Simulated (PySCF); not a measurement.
All values below come from PBE-D3(BJ)/def2-TZVP // B3LYP-D3(BJ)/def2-TZVP (PySCF 2.14.0). Isolated molecules, 0 K electronic values unless said otherwise. One relaxed conformer stands for a flexible species; it need not be the lowest. Delta-SCF ions had no search for a lower state. Excitations are Tamm–Dancoff values on a coarser integration grid. The basis has no diffuse functions, so Rydberg states are missing or too high.

Reference species (SMILES): `COC1CC1` (C–O–C–C torsion 83°) (neutral, multiplicity 1).

```
Item                                       Value
--------------------------------------  --------
HOMO                                    -5.71 eV
vertical ionisation energy (Delta-SCF)   9.05 eV
HOMO–LUMO gap                            6.42 eV
T1 excitation (TDA)                      6.30 eV
```

After one change: the HOMO falls by 1.34 eV; the vertical ionisation energy (Delta-SCF) goes up by 1.02 eV; the HOMO–LUMO gap goes up by 0.70 eV; the T1 excitation (TDA) goes up by 0.63 eV.

Question: What was changed between the two runs? The new species is one of these.
A) `[SiH3]C1CC1`
B) `C=CC1CC1` (C–C–C–C torsion 145°)
C) `CNC1CC1` (C–N–C–C torsion 157°)
D) `S=CC1CC1` (S–C–C–C torsion 147°)

Answer: A, `[SiH3]C1CC1`
